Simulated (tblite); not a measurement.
**Question.** Give a GFN2-xTB geometry of `C[Si@H](O)[SiH]([SiH3])[SiH3]`.

**Answer.** 
```xyz
18
CH12OSi4 angstrom
C      2.5460   -0.6928   -0.7945
Si     1.3223    0.7272   -0.4503
O      1.4158    1.1889    1.1192
Si    -0.9037    0.0841   -0.4781
Si    -2.3470    1.7128    0.3453
Si    -1.2195   -1.9998    0.5235
H      3.5801   -0.3973   -0.6315
H      2.3463   -1.5461   -0.1509
H      2.4665   -1.0356   -1.8211
H      1.7818    1.8565   -1.2818
H      2.2437    1.4252    1.5288
H     -1.2553   -0.0993   -1.9127
H     -2.3860    2.9373   -0.4614
H     -3.7365    1.2444    0.4175
H     -1.9878    2.1291    1.7025
H     -2.6310   -2.3809    0.6473
H     -0.5758   -3.1056   -0.1961
H     -0.6686   -2.0418    1.8827
```

Orientation and origin are arbitrary. Atoms count from 1 in this order. Si4 (SiH silicon) is distorted tetrahedral (angles from 105.8° to 113.4°). Si2 (oxygen-bound silicon) is distorted tetrahedral (angles from 98.3° to 120.3°). Si6 (SiH3 silicon) is distorted tetrahedral (angles from 105.5° to 113.8°). Si5 (SiH3 silicon) is distorted tetrahedral (angles from 105.6° to 114.0°).

Bonds between heavy atoms (Å): C1–Si2 1.906, Si2–O3 1.639, Si2–Si4 2.317, Si4–Si5 2.327, Si4–Si6 2.334.

Computed geometry: GFN2-xTB, gas phase.

Point group: C1 (no symmetry element, even within 0.4 Å). Its GFN2-xTB frequencies are all real (lowest 16 cm⁻¹). The numbers are those of one conformer (C1–Si2–O3–H 53°, C1–Si2–Si4–Si5 169°). 3 starts were optimised and ended at 0.00, 0.00 and 0.09 kcal/mol (GFN2-xTB); the lowest of these is shown.

Wall time of the runs with 18 atoms in the input: GFN2-xTB harmonic vibrations run, 0.91 s; GFN2-xTB geometry optimisation, 1.6 s. They ran on one thread of Arm Neoverse V1. The times give a sense of scale, and aren't a controlled comparison. The hosts were shared with other jobs.
